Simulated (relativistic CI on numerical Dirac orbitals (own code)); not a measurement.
Radial Dirac CI calculation of Xe2+.

Command:

```sh
python run_levels.py task.json out
```

Input:

```
atom Xe  Z=54  charge=2  electrons=52
nucleus A=132  rms_radius_fm=4.7859
hamiltonian dirac-coulomb  breit=on  qed=on  c_scale=1
orbitals kli  potential=per-configuration
slater_scale 1
correlation none
mixing on
grid step=0.0125 r_max=67.1
scf mixing=0.4 start=green max_iterations=30 tolerance=2e-08 node_fill=0.05
configurations
  [Kr] 4d10 5s2 5p4
  [Kr] 4d10 5s 5p5
  [Kr] 4d10 5s2 5p3 5d
  [Kr] 4d10 5p6
  [Kr] 4d10 5s2 5p2 5d2
end
```

Output:

```
SCF 1: [Kr] 4d10 5s2 5p4
 iter      energy (Ha)   residual   last orbital (Ha)
    1     -7434.017283   1.69e+00     -1.53922
    2     -7444.278981   6.55e-01     -1.19763
    3     -7445.604278   1.59e-01     -1.10379
    4     -7445.677037   3.59e-02     -1.13483
    5     -7445.678556   1.25e-02     -1.12762
    6     -7445.677943   3.75e-03     -1.12280
    7     -7445.678259   4.32e-04     -1.12475
    8     -7445.678237   1.27e-04     -1.12469
    9     -7445.678231   1.55e-06     -1.12462
   10     -7445.678231   4.26e-07     -1.12462
   11     -7445.678231   4.31e-09     -1.12462
SCF 2: [Kr] 4d10 5s 5p5
 iter      energy (Ha)   residual   last orbital (Ha)
    1     -7433.561673   1.69e+00     -1.53922
    2     -7443.748596   6.54e-01     -1.19256
    3     -7445.066229   1.60e-01     -1.09819
    4     -7445.139290   3.45e-02     -1.12924
    5     -7445.140645   1.32e-02     -1.12221
    6     -7445.140138   3.66e-03     -1.11640
    7     -7445.140424   5.45e-04     -1.11846
    8     -7445.140393   5.23e-05     -1.11829
    9     -7445.140393   3.69e-06     -1.11825
   10     -7445.140392   7.85e-07     -1.11825
   11     -7445.140392   7.15e-09     -1.11825
SCF 3: [Kr] 4d10 5s2 5p3 5d
 iter      energy (Ha)   residual   last orbital (Ha)
    1     -7433.670567   1.68e+00     -0.77432
    2     -7443.725637   6.54e-01     -0.59747
    3     -7445.034323   1.60e-01     -0.55580
    4     -7445.106988   3.22e-02     -0.56962
    5     -7445.107843   1.66e-02     -0.56708
    6     -7445.107279   3.57e-03     -0.56354
      ... 16 steps not shown
SCF 5: [Kr] 4d10 5s2 5p2 5d2
 iter      energy (Ha)   residual   last orbital (Ha)
    1     -7433.274936   1.67e+00     -0.77432
    2     -7443.122246   6.50e-01     -0.60820
    3     -7444.417719   1.64e-01     -0.57798
    4     -7444.491627   2.70e-02     -0.59908
    5     -7444.492069   1.25e-02     -0.59605
    6     -7444.491534   4.15e-03     -0.59225
    7     -7444.491822   2.62e-04     -0.59355
    8     -7444.491814   7.37e-05     -0.59348
    9     -7444.491813   2.12e-06     -0.59346
   10     -7444.491812   6.87e-08     -0.59346
   11     -7444.491812   1.30e-08     -0.59346
orbital energies (Ha): 4s -8.1835  4p1/2 -6.4343  4p3/2 -5.9882  4d3/2 -3.1602  4d5/2 -3.0881  5s -1.5998  5p1/2 -1.1791  5p3/2 -1.1246
configuration averages (Ha): Dirac-Coulomb, Breit, QED
  5s2 5p4                      -7445.678231    5.769435    3.846019
  5s 5p5                       -7445.140392    5.769492    3.844728
  5s2 5p3 5d                   -7445.107531    5.768571    3.846055
  5p6                          -7444.509898    5.769529    3.843403
  5s2 5p2 5d2                  -7444.491812    5.767613    3.846082
levels: no., configuration, term, J, E (cm-1), weight
   1 5s2 5p4                3P   2                0.0  0.90
   2 5s2 5p4                3P   0             7322.1  0.76
   3 5s2 5p4                3P   1             9438.1  0.98
   4 5s2 5p4                1D   2            19369.0  0.90
   5 5s2 5p4                1S   0            33351.1  0.73
   6 5s 5p5                 3P*  2            96959.3  0.67
   7 5s 5p5                 3P*  1           102406.7  0.57
   8 5s 5p5                 3P*  0           106531.1  0.45
   9 5s2 5p3 5d             5D*  3           109676.8  0.90
  10 5s2 5p3 5d             5D*  2           109997.8  0.91
  11 5s2 5p3 5d             5D*  4           110058.6  0.93
  12 5s2 5p3 5d             5D*  1           110507.6  0.88
  13 5s2 5p3 5d             5D*  0           111083.8  0.65
  14 5s2 5p3 5d             3D*  2           118594.9  0.62
lowest total energy -7436.137113 Ha
end: converged
```

Against the reference input this run has: iteration limit 30. The reference run ends at -7436.137113 Ha with Breit and QED terms. The change (iteration limit 30) leaves the energy and the levels as they were.

With so few configurations and no correlation, terms lie too far apart (by 10 to 50 % or more near neutrality), their order can be wrong, and levels of other configurations are missing.
